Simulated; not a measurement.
All-electron atom: Rn4+ in [Hg] 6p2 (the NIST ground configuration).

Calculated with a radial shooting solver on a logarithmic mesh with Libxc functionals: scalar-relativistic Kohn-Sham, PBE, spin-polarised, spherical densities, finite nucleus; open shells are filled with parallel spins first (spin-orbit coupling, left out, can overturn this in heavy ions); Fermi nuclear charge, rms radius 5.6915 fm.

Energy parts (Ry):
part                        energy
total                  -47087.3837
kinetic                 53956.2171
electron-nucleus      -117841.9070
Hartree                 17634.4424
exchange-correlation     -836.1363

Orbitals (lengths in bohr, moments of r in powers of bohr; r(max) is where P^2 peaks):
[
 {"orbital": "1s up", "occ.": "1", "eigenvalue (Ry)": "-7246.695", "r(max)": "0.009128"},
 {"orbital": "1s down", "occ.": "1", "eigenvalue (Ry)": "-7246.691", "r(max)": "0.009128"},
 {"orbital": "2s up", "occ.": "1", "eigenvalue (Ry)": "-1322.395", "r(max)": "0.05343"},
 {"orbital": "2s down", "occ.": "1", "eigenvalue (Ry)": "-1322.393", "r(max)": "0.05343"},
 {"orbital": "2p up", "occ.": "3", "eigenvalue (Ry)": "-1122.331", "r(max)": "0.04490"},
 {"orbital": "2p down", "occ.": "3", "eigenvalue (Ry)": "-1122.328", "r(max)": "0.04490"},
 {"orbital": "3s up", "occ.": "1", "eigenvalue (Ry)": "-326.7737", "r(max)": "0.1508"},
 {"orbital": "3s down", "occ.": "1", "eigenvalue (Ry)": "-326.7710", "r(max)": "0.1508"},
 {"orbital": "3p up", "occ.": "3", "eigenvalue (Ry)": "-270.1699", "r(max)": "0.1519"},
 {"orbital": "3p down", "occ.": "3", "eigenvalue (Ry)": "-270.1669", "r(max)": "0.1519"},
 {"orbital": "3d up", "occ.": "5", "eigenvalue (Ry)": "-215.8050", "r(max)": "0.1239"},
 {"orbital": "3d down", "occ.": "5", "eigenvalue (Ry)": "-215.8022", "r(max)": "0.1239"},
 {"orbital": "4s up", "occ.": "1", "eigenvalue (Ry)": "-80.35672", "r(max)": "0.3375"},
 {"orbital": "4s down", "occ.": "1", "eigenvalue (Ry)": "-80.35227", "r(max)": "0.3375"},
 {"orbital": "4p up", "occ.": "3", "eigenvalue (Ry)": "-61.81369", "r(max)": "0.3577"},
 {"orbital": "4p down", "occ.": "3", "eigenvalue (Ry)": "-61.80897", "r(max)": "0.3577"},
 {"orbital": "4d up", "occ.": "5", "eigenvalue (Ry)": "-41.40127", "r(max)": "0.3621"},
 {"orbital": "4d down", "occ.": "5", "eigenvalue (Ry)": "-41.39597", "r(max)": "0.3621"},
 {"orbital": "4f up", "occ.": "7", "eigenvalue (Ry)": "-19.15441", "r(max)": "0.3207"},
 {"orbital": "4f down", "occ.": "7", "eigenvalue (Ry)": "-19.14855", "r(max)": "0.3207"},
 {"orbital": "5s up", "occ.": "1", "eigenvalue (Ry)": "-18.01295", "r(max)": "0.7196"},
 {"orbital": "5s down", "occ.": "1", "eigenvalue (Ry)": "-18.00005", "r(max)": "0.7197"},
 {"orbital": "5p up", "occ.": "3", "eigenvalue (Ry)": "-12.59425", "r(max)": "0.8003"},
 {"orbital": "5p down", "occ.": "3", "eigenvalue (Ry)": "-12.58072", "r(max)": "0.8005"},
 {"orbital": "5d up", "occ.": "5", "eigenvalue (Ry)": "-6.58322", "r(max)": "0.9334"},
 {"orbital": "5d down", "occ.": "5", "eigenvalue (Ry)": "-6.55420", "r(max)": "0.9326"},
 {"orbital": "6s up", "occ.": "1", "eigenvalue (Ry)": "-4.60403", "r(max)": "1.608"},
 {"orbital": "6s down", "occ.": "1", "eigenvalue (Ry)": "-4.47751", "r(max)": "1.595"},
 {"orbital": "6p up", "occ.": "2", "eigenvalue (Ry)": "-3.35008", "r(max)": "1.907"},
 {"orbital": "6p down", "occ.": "0", "eigenvalue (Ry)": "-3.20771", "r(max)": "1.898"}
]

The highest occupied level is 6p up at -45.580 eV. The density falls to 0.001 e/bohr^3 at r = 3.54 bohr. Summed over all electrons, <r^2> = 42.19 bohr^2, which gives a Langevin (diamagnetic) susceptibility term of -33.4 x 10^-6 cm^3/mol.

The calculation behind this took 0.39 s of wall time on one thread (processor not recorded).
